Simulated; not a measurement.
Reactions of C2H6FISi, SMILES `C[Si](C)(F)I`.

Isolated molecules relaxed with PBE0-D4/def2-TZVP; ΔE leaves out vibrations. CBS: MP2 limit from def2 TZ/QZ plus the TZ coupled-cluster correction, frozen cores. This one scheme is used for every species. Double bonds are as drawn, so ΔE can hold a change between cis and trans. Functionals use def2-TZVPP. def2 core potentials past Kr. For Br, Ga, Ge, I, In outer-core shells are correlated without core-valence functions, which leaves a few kJ/mol of doubt a bond. Scalar relativity is left out up to krypton. One conformer a species, not always the lowest.

```
                                                             reaction  PBE-D4 (kJ/mol)  ωB97M-V (kJ/mol)
`C[Si](C)(F)I` + `C[CH](F)[InH2]` → `C[Si](F)(F)I` + `C[CH](C)[InH2]`             -160              -170
            `C[Si](C)(F)I` + `B[SiH2]N` → `B[Si](C)(C)F` + `N[SiH2]I`                4                 5
      `C[Si](C)(F)I` + `OC[SiH](F)F` → `C[Si](F)(F)I` + `C[SiH](F)CO`                4                 5
      `C[Si](C)(F)I` + `CO[CH2][GaH2]` → `C[Si](C)(F)[GaH2]` + `COCI`               78               104
                `C[Si](C)(F)I` + `COCC#N` → `C[Si](C)(F)C#N` + `COCI`               59                65
    `C[Si](C)(F)I` + `OB([SiH3])CF` → `C[Si](C)(F)F` + `OB([SiH3])CI`             -117              -123
                       `C[Si](C)(F)I` + `C#N` → `C[Si](C)(F)C#N` + HI               48                45
      `C[Si](C)(F)I` + `C/C=C(\C)Br` → `C[Si](C)(F)Br` + `C/C=C(\C)I`              -15               -18
        `C[Si](C)(F)I` + `[NH2][GeH3]` → `C[Si](C)(N)F` + `[GeH3][I]`              -58               -64
```

Q: Give the CCSD(T)/CBS values in the same order. (An estimate is asked.)

A: Computed: -184, 4, 7, 100, 60, -136, 50, -21, -59 kJ/mol.

Largest T1 diagnostic: 0.014, for `C#N`.

Wall times of runs on species here (2 to 13 atoms): PBE-D4/def2-TZVPP single point (25 runs), 0.35 to 6 s each on 2 to 4 threads, plus one NVIDIA H100 GPU for one of the runs; PBE0-D4/def2-TZVP vibrational analysis (17 runs), 3.6 s to 10 min each on 2 to 4 threads, plus one NVIDIA H100 GPU for one of the runs. They ran on various AMD EPYC, Arm Neoverse and Intel Xeon processors (where recorded). Some hosts and some GPUs were shared, so the times are rough. The program was a development build.
